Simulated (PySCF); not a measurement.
Mt⁹¹⁺ (meitnerium, charge +91): UHF calculation

Configuration: [Ar], closed-shell 1S. All numbers are calculated (PySCF 2.14, scalar relativity by spin-free X2C-1e, in an uncontracted even-tempered set (16 s from 38 bohr⁻², ratio 2.5; 13 p from 49 bohr⁻², ratio 2.5; 4 d from 190 bohr⁻², ratio 2.7; 4 f from 290 bohr⁻², ratio 2.7)).

```json
{"Total energy": "-32137.268084 hartree", "One-electron energy": "-34406.3740 hartree", "Hartree (Coulomb) energy": "2597.9373 hartree", "Exchange energy": "-328.8313 hartree", "⟨S²⟩": "0.0000", "⟨L²⟩": "0.000", "Sum of ⟨r⟩": "1.239 bohr", "Sum of ⟨r²⟩": "0.1326 bohr²"}
```

```json
{"shell": "1s", "electrons": "2", "mean orbital energy (hartree)": "-6898.46174", "rms radius, mean of both spins (bohr)": "0.0114"}
{"shell": "2s", "electrons": "2", "mean orbital energy (hartree)": "-1649.34876", "rms radius, mean of both spins (bohr)": "0.0463"}
{"shell": "2p", "electrons": "6", "mean orbital energy (hartree)": "-1354.96932", "rms radius, mean of both spins (bohr)": "0.0461"}
{"shell": "3s", "electrons": "2", "mean orbital energy (hartree)": "-643.29200", "rms radius, mean of both spins (bohr)": "0.115"}
{"shell": "3p", "electrons": "6", "mean orbital energy (hartree)": "-559.35687", "rms radius, mean of both spins (bohr)": "0.122"}
```

Spin-orbit coupling, which splits the p, d and f shells strongly at this Z, is absent.

Densities and radii are taken from the X2C orbitals without a picture-change correction, which distorts them close to the nucleus.

Spin-orbit constants ζ (cm⁻¹) from the X2C one-electron operator on these orbitals: bare nucleus, nucleus screened by l(l+1)(2l+1)/3 electrons, and screened by the Breit-Pauli mean field of the electrons.

```
shell      bare  screened nucleus  mean field
   2p  41160000          40400000    40270000
   3p  11280000          11070000    11050000
```
